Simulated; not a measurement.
Mulliken charges of CH4OSeSi (`[SeH][SiH]1CO1`) from r2SCAN/def2-TZVPP (PBE0-D4/def2-TZVP geometry).

| atom | x (Å) | y (Å) | z (Å) | charge (e) |
| --- | --- | --- | --- | --- |
| Se1 | -1.175 | 1.830 | -1.079 | -0.165 |
| Si2 | 0.349 | 0.686 | 0.117 | 0.500 |
| C3 | 0.234 | -1.055 | 0.562 | -0.086 |
| O4 | 1.118 | -0.615 | -0.551 | -0.400 |
| H5 | -1.800 | 0.595 | -1.571 | 0.073 |
| H6 | 1.168 | 1.669 | 0.855 | -0.071 |
| H7 | -0.590 | -1.677 | 0.220 | 0.071 |
| H8 | 0.788 | -1.491 | 1.392 | 0.078 |

Problem. By hand: the dipole of these point charges (1 e Å = 4.8032 D).

Solution. Σ q r = (-0.294, 0.067, 0.357) e Å, of length 0.467 e Å = 2.24 D.

Problem. How does the dipole of the full density compare? (Best estimate.)

Solution. The calculation gave: (-0.230, 0.030, 0.196) e Å, 1.46 D; the point charges give 1.53 times that, at 10° from its direction.

Point charges leave out the atoms' own dipoles, such as those of lone pairs, and Mulliken's split depends on the basis, so the two needn't agree.

Wall times of runs on this molecule (8 atoms): PBE0-D4/def2-TZVPP single point, 2.1 s; PBE0-D4/def2-TZVP relaxation, 20 s; PBE0-D4/def2-TZVP vibrational analysis, 79 s. They ran on 4 threads of Arm Neoverse V2. The hosts were shared, and the program was a development build.
